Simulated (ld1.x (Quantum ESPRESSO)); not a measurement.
Transferability test, RRKJ potential for cobalt

| Quantity | Value |
| --- | --- |
| Element | Co |
| Generator | ld1.x (Quantum ESPRESSO) 7.5 |
| Type | norm-conserving RRKJ (Kleinman–Bylander form) |
| Functional | PBEsol |
| Relativity | scalar-relativistic |
| Frozen core | [Ne] |
| Valence charge | 17 |
| Reference configuration | 3s2 3p6 3d7.5 4s1.5 4p0 |
| Partial waves | 3s (bound): rc 0.95 bohr; 3p (bound): rc 1.35 bohr; 3d (bound): rc 0.75 bohr; 4f channel at 0.45 Ry: rc 1.05 bohr |
| Local potential | the f channel |
| Core correction | none |

Occupied shells without a wave of their own: 4s. They enter only through the test configuration that unscreens the potential.

Energies are relative to the spin-unpolarised reference configuration 3s2 3p6 3d7.5 4s1.5 4p0; without spin polarisation the order of configurations can differ from experiment. The frozen-core shift is the all-electron ΔE with the core orbitals held at their reference shape minus the fully relaxed ΔE.

| valence configuration | charge | ΔE all-electron (eV) | error AE − PS (meV) | frozen-core shift (meV) |
| --- | --- | --- | --- | --- |
| 3s2 3p6 3d7 4s2 4p0 | 0 | 0.965 | +61 | -1.6 |
| 3s2 3p6 3d7 4s1 4p0 | +1 | 10.010 | -79 | -0.6 |
| 3s2 3p6 3d7 4s0 4p0 | +2 | 26.707 | -303 | +0.9 |
| 3s2 3p5 3d7 4s2 4p0 | +1 | 74.366 | +145 | +17 |
| 3s2 3p6 3d7 4s1 4p1 | 0 | 5.348 | -61 | -1.1 |
| 3s2 3p6 3d6 4s2 4p0 | +1 | 16.176 | +122 | -4.7 |
| 3s2 3p6 3d5 4s0 4p0 | +4 | 117.858 | -619 | -5.8 |

ld1.x printed “convergence not achieved” for 6 of the counted tests; their residual had stalled under 1e-8, short of the target of 1e-14. The 4s level has no wave, so the channel is fitted at the deeper level alone: the likely source of the large errors. A variational frozen-core shift is positive and of second order in the change. This column holds negative values, so the frozen-core run of ld1.x carries numerical noise or an error of first order here, and the column gives no more than the rough size of the effect.

Time and hardware: the run behind this took 4.8 s of wall time on one thread (processor not recorded).
